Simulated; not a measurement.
Compare A (`C[SiH](C)[AlH2]`) with its isomer B (`CC[SiH2][AlH2]`).

Program: an electronic-structure code. Geometries: PBE0-D4/def2-TZVP. ΔE: electronic, gas phase. CCSD(T)/CBS is the MP2 limit (def2-TZVPP, def2-QZVPP) plus CCSD(T) − MP2 in def2-TZVPP, frozen cores. Functionals use def2-TZVPP. B3LYP here is the variant with VWN-RPA as its local correlation; programs differ in this. One conformer a species, not always the lowest.

Q: Which is lower in electronic energy at CCSD(T)/CBS, and by how much? (Estimate.)

A: Computed: A, by 10.8 kcal/mol.

Q: Give E(B) − E(A) in kcal/mol with ωB97M-V, MP2/def2-TZVPP, PBE0-D4, r2SCAN-D4, CCSD/def2-TZVPP, B3LYP, B2PLYP. (Estimate.)

A: Computed: ωB97M-V 11.2, MP2/def2-TZVPP 11.2, PBE0-D4 10.9, r2SCAN-D4 11.6, CCSD/def2-TZVPP 10.4, B3LYP 11.0, B2PLYP 11.0. None reverses the order clearly.

Largest T1 diagnostic: 0.011.

Wall time of a run on species here: PBE0-D4/def2-TZVP vibrational analysis, 3.6 min. It ran on 4 threads (processor not recorded). Development build of the program.
